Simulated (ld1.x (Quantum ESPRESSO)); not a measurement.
**Logarithmic derivatives: rubidium, TM**

| Property | Result |
| --- | --- |
| Element | rubidium (Rb) |
| Generator | ld1.x (Quantum ESPRESSO) 7.5 |
| Type | norm-conserving Troullier–Martins (Kleinman–Bylander form) |
| Functional | PBE |
| Relativity | scalar-relativistic |
| Frozen core | [Kr] |
| Valence charge | 1 |
| Reference configuration | 4d0 5s0.5 5p0.5 |
| Partial waves | 5s (bound): rc 3.85 bohr; 5p (bound): rc 4.15 bohr; 4d (bound, empty): rc 4.20 bohr |
| Local potential | all-electron potential smoothed inside 4.05 bohr (lloc = -1) |
| Core correction | Bessel-smoothed model core inside 3.15 bohr |

The phase is arctan(r·u′/u) with u = r·R(r), unwrapped; energies in Ry, scanned from -2 to 5 Ry. A pole is an energy at which the radial function vanishes at the test radius. The pseudo phase is shifted by a multiple of π to meet the all-electron one at the reference energy, and phase errors are pseudo minus all-electron; the curves can meet again beyond the range given. Levels narrower than the energy grid can be missing from the lists of poles.

Question: For each channel, where are the poles, and over which energies does the pseudopotential scatter like the atom?

Answer:

```tsv
channel	radius (bohr)	reference energy (Ry)	poles, all-electron	poles, pseudo	unbroken range about the reference energy with phases within 0.05 rad	phase error 1 Ry above the reference energy (rad)
s	4.57	-0.19	0.43, 3.17	0.15, 0.56, 3.08	below 0.1	-3.092
p	4.57	-0.08	-1.22, 0.94, 3.82	0.49, 1.62, 4.42	-1.1 to 0.1	-2.786
d	4.57	-0.02	0.29, 2.04	0.28, 2.19	below 0.9	+0.083
```

Phases in the p channel:

```json
{"E (Ry)": "-2.00", "all-electron": "1.406", "pseudo": "-1.733"}
{"E (Ry)": "-1.52", "all-electron": "1.372", "pseudo": "-1.760"}
{"E (Ry)": "-1.04", "all-electron": "-1.781", "pseudo": "-1.804"}
{"E (Ry)": "-0.56", "all-electron": "-1.891", "pseudo": "-1.901"}
{"E (Ry)": "-0.08", "all-electron": "-2.340", "pseudo": "-2.340"}
{"E (Ry)": "0.40", "all-electron": "-4.384", "pseudo": "-4.566"}
{"E (Ry)": "0.88", "all-electron": "-4.694", "pseudo": "-7.394"}
{"E (Ry)": "1.36", "all-electron": "-4.822", "pseudo": "-7.793"}
{"E (Ry)": "1.84", "all-electron": "-5.034", "pseudo": "-7.894"}
{"E (Ry)": "2.32", "all-electron": "-6.930", "pseudo": "-7.997"}
{"E (Ry)": "2.80", "all-electron": "-7.673", "pseudo": "-8.366"}
{"E (Ry)": "3.28", "all-electron": "-7.790", "pseudo": "-10.662"}
{"E (Ry)": "3.76", "all-electron": "-7.848", "pseudo": "-10.902"}
{"E (Ry)": "4.24", "all-electron": "-7.894", "pseudo": "-10.976"}
{"E (Ry)": "4.72", "all-electron": "-7.950", "pseudo": "-11.025"}
```

Time and hardware: the run behind this took 1.4 s of wall time on one thread (processor not recorded).
